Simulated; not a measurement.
Spin polarisation of the 5f7 shell in Cm. Start: [Rn] 5f(up 3.5, down 3.5) 6d(up 0.5, down 0.5) 7s2; electrons of 5f are moved from spin down to spin up, other shells keep equal spins. Method: scalar-relativistic Kohn-Sham, PBE, spin-polarised, spherical densities, point nucleus; computed with a radial shooting solver on a logarithmic mesh with Libxc functionals.

moment (Bohr magnetons)  E - E(0) (eV)  e(5f up) (eV)  e(5f down) (eV)  6d down minus up (eV)  7s down minus up (eV)
0                                0.000         -6.800           -6.800                  0.000                 0.000
1                               -0.144         -7.078           -6.503                  0.114                  0.051
2                               -0.575         -7.337           -6.187                  0.228                  0.103
3                               -1.295         -7.578           -5.851                  0.343                  0.155
4                               -2.302         -7.799           -5.496                  0.458                  0.208
5                               -3.598         -8.000           -5.120                  0.575                  0.262
6                               -5.184         -8.180           -4.721                  0.692                  0.318
7                               -7.058         -8.336           -4.299                  0.811                  0.375

At moment 7 the spin-polarisation energy is -7.058 eV and the 5f exchange splitting 4.037 eV, that is 0.577 eV per Bohr magneton; E = -I m^2/4 would give I = 0.576 eV.

Run times: 8 timed runs behind this took 0.54 to 0.56 s of wall time each (median 0.55 s), on one thread (processor not recorded).
